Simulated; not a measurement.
A structure relaxed at PBE-D4/def2-SVP, charge 0, singlet:

Cartesian coordinates in Å:
```
Be 0.3589 -1.0178 -1.5521
C 0.9734 -0.9208 -3.1139
C -0.2585 -1.1177 0.0204
C -0.2673 0.2101 0.8292
C -0.8466 -0.0228 2.2381
C 1.1726 0.7434 0.9573
C -1.1305 1.2535 0.0943
H 2.0263 -0.5597 -3.1318
H 0.3912 -0.2213 -3.7550
H 0.9704 -1.9022 -3.6387
H -1.2979 -1.5260 -0.0176
H 0.3173 -1.8862 0.5918
H -1.8864 -0.4063 2.1814
H -0.8630 0.9144 2.8344
H -0.2440 -0.7689 2.7964
H 1.8282 0.0078 1.4683
H 1.6169 0.9523 -0.0409
H 1.2075 1.6883 1.5394
H -0.7273 1.4702 -0.9195
H -2.1734 0.8947 -0.0298
H -1.1678 2.2151 0.6483
```

(1) Give its formula, name or SMILES.

(2) Summarise the bond lengths by kind (pairs closer than 1.2 times the sum of covalent radii, bridged metal pairs left out).

Results:

(1) BeMeNp (C₆H₁₄Be).

(2) 4 × C–C 1.54 to 1.55 Å; 2 × Be–C 1.68 to 1.69 Å; 14 × C–H 1.11 to 1.12 Å.

The PBE-D4/def2-SVP relaxation behind this (21 atoms in its input) took 6.5 s (wall time) on 4 threads of Intel Xeon 6975P-C. The host was shared, so the time is rough. The program was a development build.
